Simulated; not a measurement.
The numbers below are computed, except where a source is named.
All-electron atom: No II in [Rn] 5f14 7s1 (the NIST ground configuration).

Code: a radial shooting solver on a logarithmic mesh with Libxc functionals. Model: scalar-relativistic Kohn-Sham, PBEsol, spin-unpolarised, spherical densities, finite nucleus; Fermi nuclear charge, rms radius 5.9 fm (estimated from 0.836 A^(1/3) + 0.57 fm).

Energy parts (hartree):
part                       energy
total                 -36533.0426
kinetic                45139.4997
electron-nucleus      -94492.7008
Hartree                13383.3085
exchange-correlation    -563.1500

Orbitals (lengths in bohr, moments of r in powers of bohr):
orbital  occ.  eigenvalue (hartree)      <r^2>      <r>       <r^4>   <1/r>
1s          2             -5508.669  0.0001928  0.01162   1.107e-07   149.8
2s          2             -1073.478   0.002839  0.04871  0.00001433   35.38
2p          6             -854.7924   0.002707  0.04692  0.00001473   27.62
3s          2             -279.7236    0.01825   0.1261   0.0005042   12.88
3p          6             -220.3988    0.02052   0.1329   0.0006591   10.75
3d         10             -176.9233    0.01727   0.1216   0.0005178   9.832
4s          2             -75.41120    0.08247   0.2703    0.009692   5.650
4p          6             -56.11941    0.09945   0.2960     0.01432   4.813
4d         10             -39.55387     0.1074   0.3057     0.01752   4.336
4f         14             -23.01250     0.1006   0.2945     0.01738   3.996
5s          2             -17.60115     0.3326   0.5455      0.1542   2.630
5p          6             -11.36830     0.4331   0.6211      0.2665   2.219
5d         10              -5.64203     0.5825   0.7161      0.5101   1.865
6s          2              -2.60238      1.628    1.206       3.848   1.104
6p          6              -1.20384      2.752    1.560       11.71  0.8284
5f         14              -0.47309      1.384    1.054       4.587   1.281
7s          1              -0.35822      13.01    3.399       258.2  0.3663

The highest occupied level is 7s at -9.748 eV. For comparison, the ionisation energy in NIST's Atomic Spectra Database is 12.93 eV (theoretical). In exact Kohn-Sham theory the highest level is minus the ionisation energy, but local and semilocal functionals leave it too shallow, through self-interaction and a potential that decays too fast; potentials with the right tail come closer. Summed over all electrons, <r^2> = 64.85 bohr^2, which gives a Langevin (diamagnetic) susceptibility term of -51.4 x 10^-6 cm^3/mol.

Beside tabulated values, note that spin-unpolarised runs miss the spin-polarisation part of the exchange energy of open shells, and scalar-relativistic runs lack spin-orbit coupling.

The calculation behind this took 0.26 s of wall time on one thread (processor not recorded).
